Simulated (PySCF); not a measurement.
The calculation used delta-SCF UKS SCAN, pcX-2 on the ionised atom, pcseg-1 elsewhere, spin-free X2C in PySCF. Geometries: PBE0-D3(BJ)/def2-SVP; isolated species, one conformer each. Values against the vacuum level.

Question: Order these sites by rising C 1s binding energy.
A. C3 in `[NH2:1][CH2:2][CH:3]1[CH2:4][CH2:5]1`
B. C5 in `[CH2:1]=[N:2][CH2:3][C:4](=[CH2:5])[C:6](=[CH2:7])[N:8]=[CH2:9]`
C. Carbon in `FC[SiH2][GeH3]`
D. C3 in `[CH3:1][NH:2][CH:3]1[CH2:4][CH2:5]1`
E. C2 in `[CH2:1]=[CH:2][CH2:3][C:4]#[O+:5]`

Answer: B (289.59 eV), A (290.49 eV), D (291.17 eV), C (292.58 eV), E (296.63 eV).

The highest is bonded to C (double bond), C and H in a species of charge +1, the lowest to C (double bond) and 2 H; the range is 7.04 eV.

Time and hardware: 5 timed runs behind this (inputs of 10 to 19 atoms) needed 24 s to 5 min of wall time each (median 31 s), on one thread of Arm Neoverse V1 or Arm Neoverse V2 (where recorded). Some hosts were shared with other jobs.
